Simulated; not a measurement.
`OB[SiH](F)[AlH2]` + H₂S → `F[SiH]([AlH2])S` + `BO` at 600 K and 1 bar (cleavage of the Si–B bond).

Computed with an electronic-structure code on PBE0-D4/def2-TZVP structures; ΔE is electronic, products minus reactants. CCSD(T)/CBS adds triple-zeta CCSD(T) − MP2 to the extrapolated MP2 energy (def2 sets, frozen cores). This one scheme is used for every species. Each species was taken in one conformer, which may not be the lowest. Close contacts that the SMILES don't draw, and that count in the energies: S···Al 2.53 Å in `F[SiH]([AlH2])S`.

| species | CCSD(T)/CBS energy (Eh) | H − E (kJ/mol) | S (J/(mol·K)) |
| --- | --- | --- | --- |
| `OB[SiH](F)[AlH2]` | -733.93198 | 208.6 | 487.8 |
| H₂S | -398.97279 | 60.8 | 230.9 |
| `F[SiH]([AlH2])S` | -1031.13636 | 152.2 | 431.2 |
| `BO` | -101.80414 | 119.7 | 267.1 |

H − E and S are ideal-gas, rigid-rotor, harmonic terms from PBE0-D4/def2-TZVP, for one conformer and one mirror image of each species. 1 Eh = 2625.50 kJ/mol, R = 8.31446 J/(mol·K).

By hand: ΔE, ΔH, ΔS and ΔG.

ΔE = (-1031.13636) + (-101.80414) − (-733.93198) − (-398.97279) = -0.03573 Eh = -93.8 kJ/mol. Δ(H − E) = 152.2 + 119.7 − 208.6 − 60.8 = 2.5, so ΔH = -91.3 kJ/mol. ΔS = 431.2 + 267.1 − 487.8 − 230.9 = -20.4 J/(mol·K). ΔG = -91.3 − 600 × (-20.4)/1000 = -79.1 kJ/mol.

By hand: the equilibrium constant, and the temperature at which ΔG would vanish if ΔH and ΔS stayed fixed.

log₁₀ K = −ΔG/(RT ln 10) = 6.9. ΔG = 0 at ΔH/ΔS = 4475 K, far beyond where these terms or the molecules hold.

ΔH outweighs TΔS. A doubt of 5 kJ/mol in ΔE shifts log₁₀ K by 0.4 here. Other conformers and mirror images would add mixing entropy, several J/(mol·K) or more a flexible species. Modes under 60 cm⁻¹, often nearly free rotors, make the harmonic entropy too high. These are equilibria of isolated gas molecules and say nothing of rates. Largest T1 diagnostic: 0.014 (customary marks: 0.02 for closed shells, 0.045 for open ones).

Wall times of runs on species here (3 to 10 atoms): PBE0-D4/def2-TZVP relaxation (4 runs), 0.6 to 60 s each; PBE0-D4/def2-TZVP vibrational analysis (4 runs), 2.9 s to 2.5 min each. They ran on 2 to 4 threads of Arm Neoverse V2 or virtual AMD Turin (where recorded). Some hosts were shared, so the times are rough. The program was a development build.
